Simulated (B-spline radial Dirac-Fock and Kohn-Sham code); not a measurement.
# Auger decay of the L3 hole in Pa

System: the free protactinium atom, configuration 1s2 2s2 2p6 3s2 3p6 3d10 4s2 4p6 4d10 4f14 5s2 5p6 5d10 5f2 6s2 6p6 6d1 7s2.

These are calculated numbers from a radial B-spline solver; the model is a relativistic independent-particle model: LDA orbitals of the hole state, radiative multipoles to third order, Auger rates from the Coulomb interaction with a continuum orbital, Dirac-Fock energies. Kinetic energies are configuration averages from the vacuum level; the two-hole energies are estimated from single-hole states.

```csv
transition,kinetic energy (eV),width (meV),share (%)
L3-M1M3,7101.9,138,3.0
L3-M2M3,7450.3,237,5.2
L3-M1M5,7823.8,35.7,0.8
L3-M2M5,8178.4,92.7,2.0
L3-M3M3,8284.3,268,5.9
L3-M3M4,8848.0,304,6.7
L3-M3M5,9021.8,391,8.6
L3-M4M4,9407.7,43.0,0.9
L3-M4M5,9574.8,829,18.3
L3-M5M5,9745.7,519,11.5
L3-M2N3,10659.9,40.2,0.9
L3-M3N1,11107.9,36.5,0.8
L3-M3N2,11269.4,56.6,1.2
L3-M3N3,11492.2,111,2.5
L3-M3N4,11750.5,68.3,1.5
L3-M3N5,11791.9,85.9,1.9
L3-M4N3,12060.4,47.3,1.0
L3-M5N3,12228.1,69.0,1.5
L3-M4N5,12360.8,131,2.9
L3-M5N4,12486.9,160,3.5
L3-M5N5,12529.3,189,4.2
L3-M5N6,12871.7,45.2,1.0
L3-M5N7,12883.8,39.0,0.9
L3-M5O5,13171.2,34.7,0.8
```

The listed channels hold 88 % of the non-radiative rate. Summed by principal shells, of 4.53 eV in all: LMM 63.8 %, LMN 27.1 %, LMO 4.9 %, LNN 2.7 %, LNO 1.0 %, LMP 0.4 %.
